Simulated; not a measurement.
`[CH3][Zn][NH2]` + `CO[BH][ZnH]` → `C[O][Zn][NH2]` + `C[BH][ZnH]`  (redistribution)

Computed with an electronic-structure code on PBE0-D4/def2-TZVP structures; ΔE is electronic, products minus reactants. CBS: MP2 limit from def2 TZ/QZ plus the TZ coupled-cluster correction, frozen cores. DFT in def2-TZVPP. Scalar relativity is left out up to krypton. One conformer a species, not always the lowest.

`[CH3][Zn][NH2]`:

```xyz
8

C     1.112   -0.887    0.792
Zn   -0.183    0.180   -0.156
N    -1.311    1.254   -1.102
H     1.667   -1.524    0.100
H     0.628   -1.530    1.531
H     1.832   -0.251    1.313
H    -1.912    1.895   -0.606
H    -1.833    0.863   -1.872
```

`CO[BH][ZnH]`:

```xyz
9

C     0.887    0.850   -1.109
O     0.581   -0.043   -0.052
B    -0.677   -0.241    0.387
Zn   -0.971   -1.591    1.956
H     1.573    1.614   -0.738
H     1.381    0.294   -1.908
H    -0.020    1.324   -1.494
H    -1.553    0.389   -0.170
H    -1.202   -2.598    3.128
```

`C[O][Zn][NH2]`:

Cartesian coordinates in Å:
```
C -0.159 0.627 1.832
O 0.408 0.955 0.596
Zn 0.275 0.015 -0.896
N 0.287 -0.757 -2.532
H -1.256 0.569 1.798
H 0.103 1.406 2.558
H 0.211 -0.328 2.232
H -0.609 -0.831 -2.994
H 0.740 -1.659 -2.593
```

`C[BH][ZnH]`:

```xyz
8

C     1.150   -0.298    0.145
B    -0.228    0.353    0.460
Zn   -1.892    0.353   -0.800
H     1.379   -0.506   -0.901
H     2.005    0.187    0.626
H     1.063   -1.281    0.644
H    -0.335    0.830    1.563
H    -3.142    0.362   -1.737
```

(1) Is it downhill or uphill in electronic energy at CCSD(T)/CBS, and by how much? (Estimate.)

(2) What do these levels give: revPBE-D4, BLYP-D4, r2SCAN0-D4, BHLYP-D4, CAM-B3LYP-D4, B2PLYP, PBE, revPBE, HF/def2-SVP, CCSD/def2-SVP, HF/def2-TZVPP, HF/CBS(def2)? (Best estimate.)

Largest T1 diagnostic among the species: 0.016.

Answers

(1) The calculation gave: Uphill: ΔE = +104.3 kJ/mol.

(2) The calculation gave: revPBE-D4 105.0, BLYP-D4 107.6, r2SCAN0-D4 104.5, BHLYP-D4 103.8, CAM-B3LYP-D4 108.3, B2PLYP 106.8, PBE 108.8, revPBE 104.7, HF/def2-SVP 94.6, CCSD/def2-SVP 107.5, HF/def2-TZVPP 92.5, HF/CBS(def2) 90.1 kJ/mol.

From BLYP to BHLYP (50 % exact exchange), in def2-TZVPP and without D4, ΔE moves by −3.6 kJ/mol. At CCSD(T), def2-SVP lies +7.0 kJ/mol from the extrapolated value and def2-TZVPP +2.5 kJ/mol. Leaving LDA and LC-ωPBE aside and taking each functional with its dispersion term where it has one, the values, not all of them listed here, spread over 9.9 kJ/mol, from B97M-V to ωB97M-V. LDA lies +10.7 kJ/mol from PBE without D4.

Wall-clock times of runs on species here (8 to 9 atoms): revPBE-D4/def2-TZVPP single point (4 runs), 0.65 to 2.3 s each; PBE-D4/def2-TZVPP single point (4 runs), 0.8 to 2.9 s each; BHLYP-D4/def2-TZVPP single point (4 runs), 0.9 to 3.3 s each; B3LYP-D4/def2-TZVPP single point (4 runs), 1.4 to 5 s each; wB97M-V/def2-TZVPP single point (4 runs), 3.1 to 12 s each; PBE0-D4/def2-TZVP vibrational analysis (4 runs), 43 s to 1.7 min each. They ran on 2 to 4 threads of various AMD EPYC and Arm Neoverse processors. The hosts were shared, and the program was a development build.
